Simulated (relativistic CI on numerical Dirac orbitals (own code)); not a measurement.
# Electric-dipole lines of Fm LXVI

These numbers are calculated, not measured: Dirac-Coulomb-Breit CI, orbitals from a KLI potential per configuration, model QED (radiative potential, 1s self-energy scaled to tabulated hydrogen-like ionisation energies), unscaled Slater integrals (own radial code, finite nucleus).

CI space (outside the closed core [Ar] 3d10): 4s2 4p5, 4s2 4p4 4d, 4s 4p6, 4s2 4p4 4f, 4s 4p5 4d, 4s 4p5 4f, 4s2 4p3 4d 4f, 4s 4p4 4d2, 4p6 4d, 4p6 4f, 4s 4p4 4f2, 4s2 4p4 5s, 4p5 4d 4f, 4s2 4p3 4f 5s, 4s2 4p4 5p, 4s 4p4 4d 5s, 4p6 5s, 4s2 4p4 5d, 4s 4p5 5s, 4s2 4p4 5f, 4s2 4p4 5g, 4s 4p5 5p, 4p5 4f 5s, 4s 4p5 5d, 4s2 4p4 6s, 4s 4p5 5f, 4s2 4p4 6p, 4s2 4p3 4d2, 4s2 4p2 4d3, 4s2 4p2 4d2 4f, 4s 4p3 4d3, 4s 4p3 4d2 4f, 4s2 4p2 4d2 5s, 4p5 4d2, 4p4 4d3, 4p4 4d2 4f, 4p4 4d2 5s, 4p5 4d 5s, 4p4 4d 4f 5s, 4p4 4d 5s2, 4s2 4p3 5s2, 4s2 4p2 4d 5s2, 4s2 4p2 4f 5s2, 4s 4p3 4d 5s2, 4s 4p3 4f 5s2. Double excitations out of closed p, d and f shells are left out; levels of such configurations are missing from the list, as are those of other unlisted configurations, and high levels can miss mixing partners. These lack a partner that the ground configuration has and come out too high: 4s2 4p4 5p, 4s2 4p4 5d, 4s 4p5 5s, 4s2 4p4 5f, 4s2 4p4 5g.

```
λ vac (Å)                   Lower                       Upper   A (s⁻¹)        gf  Branching (%)
   16.026   4s2 4p4 4d 4D_5/2 [3]   4s2 4p3 4d2 4D°_3/2 [158]  1.44e+13  2.22e+00           66.6
   16.042   4s2 4p4 4d 2D_3/2 [6]   4s2 4p3 4d2 2D°_3/2 [175]  2.48e+13  3.83e+00           93.4
   16.058   4s2 4p4 4d 2F_7/2 [5]   4s2 4p3 4d2 2D°_5/2 [161]  1.87e+13  4.33e+00           73.5
   16.097   4s2 4p4 4d 4F_9/2 [8]   4s2 4p3 4d2 4D°_7/2 [223]  1.93e+13  5.98e+00           98.7
   16.102   4s2 4p4 4d 2F_7/2 [5]   4s2 4p3 4d2 2F°_7/2 [156]  1.99e+13  6.18e+00           84.3
   16.150   4s2 4p4 4d 2F_7/2 [7]   4s2 4p3 4d2 4P°_5/2 [219]  1.89e+13  4.42e+00           97.5
   16.151   4s2 4p4 4d 4D_5/2 [3]   4s2 4p3 4d2 2D°_5/2 [152]  8.88e+12  2.08e+00           65.0
   16.192   4s2 4p4 4d 4F_9/2 [8]   4s2 4p3 4d2 2G°_9/2 [218]  8.96e+12  3.52e+00           80.2
   16.228  4s2 4p4 4d 2D_5/2 [10]   4s2 4p3 4d2 2F°_5/2 [232]  1.76e+13  4.16e+00           89.2
   16.233  4s2 4p4 4d 2D_5/2 [10]   4s2 4p3 4d2 2F°_7/2 [231]  1.47e+13  4.65e+00           97.0
   16.240     4s2 4p5 2P°_3/2 [1]      4s2 4p4 4d 2P_1/2 [62]  2.32e+13  1.83e+00          100.0
   16.263   4s2 4p4 4d 2F_7/2 [7]   4s2 4p3 4d2 4F°_7/2 [215]  1.18e+13  3.75e+00           92.9
   16.266   4s2 4p4 4d 4F_9/2 [8]  4s2 4p3 4d2 4G°_11/2 [216]  1.36e+13  6.48e+00          100.0
   16.274   4s2 4p4 4d 2F_7/2 [7]   4s2 4p3 4d2 2G°_9/2 [214]  1.00e+13  3.97e+00           76.5
   16.286     4s2 4p5 2P°_3/2 [1]      4s2 4p4 4d 2P_3/2 [61]  1.41e+13  2.24e+00           99.9
   16.320     4s2 4p5 2P°_3/2 [1]      4s2 4p4 4d 2D_5/2 [60]  1.44e+13  3.45e+00          100.0
   30.439   4s2 4p4 4d 2F_7/2 [5]     4s2 4p4 4f 2G°_9/2 [38]  3.54e+12  4.92e+00           99.8
   31.023   4s2 4p4 4d 4D_5/2 [3]     4s2 4p4 4f 4F°_7/2 [37]  2.06e+12  2.38e+00           93.0
   32.875     4s2 4p5 2P°_3/2 [1]      4s2 4p4 4d 2D_5/2 [12]  2.64e+12  2.57e+00          100.0
   33.781  4s2 4p4 4d 2D_5/2 [12]    4s2 4p3 4d2 2F°_7/2 [58]  3.31e+12  4.53e+00           80.4
```

Terms are leading LS components. Brackets give the number of a level in order of energy, since labels repeat. The list gives strong lines, with weight on those to low levels, without lines whose two gauges differ by over a factor of 2.5, among the lowest 400 of 9441 levels, so that lines to higher ones, which can be the strongest, are missing. Levels whose partners in the same complex of configurations lie outside the list can be far off, and so can their lines. Rates are taken at the computed energies, electric ones in the length gauge.

At this charge energies of transitions that change n are usually good to better than 1 %, and those within a shell (Δn = 0) to a few per cent.

LS names give the leading component of a level, which can be under half, so a name can repeat, a term be missing and a line seem to break the LS rules.

Time and hardware: the run behind this took 13 s (wall time) on one thread of Intel Xeon 6975P-C (Granite Rapids). The host was shared with other jobs, which can slow a run.
